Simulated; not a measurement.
One start relaxed at several levels (unnamed code in def2-TZVP with def2 ECPs; the program runs unrestricted): W(O)2(OH), multiplicity 2.

```xyz
5

W      0.3146    -0.3873     0.2433
O      1.8844    -0.7955    -0.1784
O     -0.2422    -1.1060     1.6814
O     -0.7092     0.8194    -0.6109
H     -1.2476     1.4694    -1.1354
```
Charge 0, spin multiplicity 2.

Bonds are judged by distance (1.2 times the sum of covalent radii, 1.32 for bridging hydrogen, 1.5 where pieces are held stiffly; atoms across a flat four-ring of two O, N, S or halogen bridges, and doubly bridged s-block atoms, are not joined).

The multiplicity alone is fixed; the levels may sit in different spatial states.

| level | first stationary point | lowering from it (kcal/mol) | final structure | point group | O–W bonds (Å) | O–H bonds (Å) | lowest mode (cm⁻¹) | rough cost (core-s, shared machine) |
|---|---|---|---|---|---|---|---|---|
| r2SCAN | minimum | 0.0 | same bonds, pyramidal, angles summing to 348° | C1 | 1.714 to 1.887 | 0.962 | 128 | 400 |
| B3LYP (VWN5) | minimum | 0.0 | same bonds, pyramidal, angles summing to 351° | C1 | 1.717 to 1.894 | 0.962 | 110 | 300 |
| PBE0 | minimum | 0.0 | same bonds, pyramidal, angles summing to 350° | C1 | 1.705 to 1.881 | 0.959 | 119 | 300 |

No other multiplicity that converged ends lower. At the end point <S²> = 0.76. Spin–orbit coupling is left out, which matters for heavy atoms.
